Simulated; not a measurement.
Reactions of `SB[SiH2][SbH2]`.

Calculated with an electronic-structure code (gas phase, PBE0-D4/def2-TZVP geometries, no zero-point term in ΔE). CCSD(T)/CBS adds triple-zeta CCSD(T) − MP2 to the extrapolated MP2 energy (def2 sets, frozen cores). This one scheme is used for every species, atoms too. For atomizations the MP2-based limit and the directly extrapolated one differ by several kJ/mol either way, and by 10 to 25 for some Ge, Se and Sn compounds, so smaller differences from it don't rank the levels. Functionals use def2-TZVPP. B3LYP here is the variant with VWN-RPA as its local correlation; programs differ in this. No spin–orbit coupling; open shells (•) take unrestricted orbitals. Spin–orbit coupling would lower the free atoms: a little for B, S, Si. def2 core potentials past Kr. For Sb outer-core shells are correlated without core-valence functions, so the limit isn't a true one: a few kJ/mol of doubt a bond, and 10 to 20 or more in all where bonds break to atoms. One conformer a species, not always the lowest.

```tsv
reaction	CCSD(T)/CBS(def2) (eV)
`SB[SiH2][SbH2]` + CH₃SH → `SC[SiH2][SbH2]` + `BS`	0.00
`SB[SiH2][SbH2]` + H₂ → `[SiH3][SbH2]` + `BS`	?
`SB[SiH2][SbH2]` + `N[SiH](O)F` → `N[SiH](F)[O][SbH2]` + `[SiH3]BS`	0.38
`SB[SiH2][SbH2]` + H–F → `F[SiH2][SbH2]` + `BS`	-1.22
`SB[SiH2][SbH2]` + PH₃ → `PBS` + `[SiH3][SbH2]`	-0.20
`SB[SiH2][SbH2]` + `C[SiH3]` → `[SiH3]C[SiH2][SbH2]` + `BS`	-0.05
`SB[SiH2][SbH2]` → B• + 6 H• + S• + Sb• + Si•	29.44
`SB[SiH2][SbH2]` + `C#CO` → `C#C[O][SbH2]` + `[SiH3]BS`	?
`SB[SiH2][SbH2]` + `C[SiH2]CS` → `C[SiH2]BS` + `SC[SiH2][SbH2]`	?
`SB[SiH2][SbH2]` + NH₃ → `N[SiH2][SbH2]` + `BS`	-0.39
```

Problem. Fill in the missing values. (Best estimate.)

Solution. Computed: `SB[SiH2][SbH2]` + H₂ → `[SiH3][SbH2]` + `BS`: -0.20 eV; `SB[SiH2][SbH2]` + `C#CO` → `C#C[O][SbH2]` + `[SiH3]BS`: +0.31 eV; `SB[SiH2][SbH2]` + `C[SiH2]CS` → `C[SiH2]BS` + `SC[SiH2][SbH2]`: +0.12 eV.

Largest T1 diagnostic: 0.016, for `PBS`.

Wall-clock times of runs on species here (2 to 13 atoms): PBE0-D4/def2-TZVPP single point (21 runs), 0.05 to 6 s each on 2 to 4 threads; PBE0-D4/def2-TZVP relaxation (21 runs), 0.15 to 73 s each on 2 to 4 threads; CCSD(T)/def2-TZVPP single point (21 runs), 0.1 s to 6.9 min each on 2 to 4 threads, plus one NVIDIA H100 GPU for one of the runs; PBE0-D4/def2-TZVP vibrational analysis (20 runs), 0.15 s to 4.7 min each on 2 to 4 threads. They ran on various AMD EPYC, Arm Neoverse and Intel Xeon processors (where recorded). Some hosts and some GPUs were shared, so the times are rough. The program was a development build.
